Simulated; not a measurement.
Frontier orbitals of `C=CC(C=C)=CC`.

Cartesian coordinates in Å:
```
C -2.093 0.497 -0.555
C -1.120 -0.322 -0.167
C 0.300 0.026 -0.016
C 0.962 0.930 -0.959
C 0.513 1.353 -2.139
C 1.042 -0.494 0.979
C 0.600 -1.426 2.048
H -1.908 1.535 -0.803
H -3.118 0.150 -0.612
H -1.389 -1.343 0.093
H 1.956 1.246 -0.646
H 1.125 1.997 -2.759
H -0.453 1.060 -2.530
H 2.086 -0.191 1.025
H -0.451 -1.702 1.968
H 0.748 -0.972 3.034
H 1.200 -2.342 2.039
```

Total charge 0; spin multiplicity 1. The geometry is a stationary point of PBE0-D4/def2-TZVP. It is one conformer, not always the lowest. Basis def2-TZVPP, the Gaussian-basis code of the program.

A caution on the coupled-cluster cation, which keeps the state that its UHF reference found: it lies well above the hybrids' cation and may not be the lowest state; spin contamination of the cation.

```csv
functional,HOMO (eV),LUMO (eV),gap (eV)
PBE,-5.31,-1.73,3.58
PBE0,-6.24,-0.81,5.43
B3LYP,-6.05,-1.00,5.05
r2SCANh,-5.80,-1.23,4.57
BHLYP,-7.02,0.27,7.29
CAM-B3LYP,-7.43,0.30,7.73
ωB97M-V,-8.28,1.22,9.50
```

Q: What is the vertical ionisation energy at frozen-core CCSD(T)/CBS(def2)? (Estimate.)

A: the program gave: 8.50 eV (T1 of the cation 0.027).

From PBE to PBE0 the HOMO moves by −0.93 eV and the LUMO by +0.92 eV, and with ωB97M-V by −2.97 and +2.94 eV, so the gap grows from 3.58 to 9.50 eV with exact exchange. A positive LUMO is unbound and depends on the basis. −ε(HOMO) differs from that ionisation energy by −3.18 eV with PBE and −0.21 eV with ωB97M-V.

B3LYP here is the variant with VWN-RPA as its local correlation; programs differ in this.

Wall-clock times of runs on this molecule (17 atoms): PBE0-D4/def2-TZVPP single point, 2.1 s; B97M-V/def2-TZVPP single point, 2.9 s; wB97M-V/def2-TZVPP single point, 8 s; CCSD(T)/def2-TZVPP single point, 20 s; PBE0-D4/def2-TZVP relaxation, 60 s. They ran on one NVIDIA H100 GPU, with 2 threads of AMD EPYC 7R13. The hosts and some GPUs were shared, so the times are rough. The program was a development build.
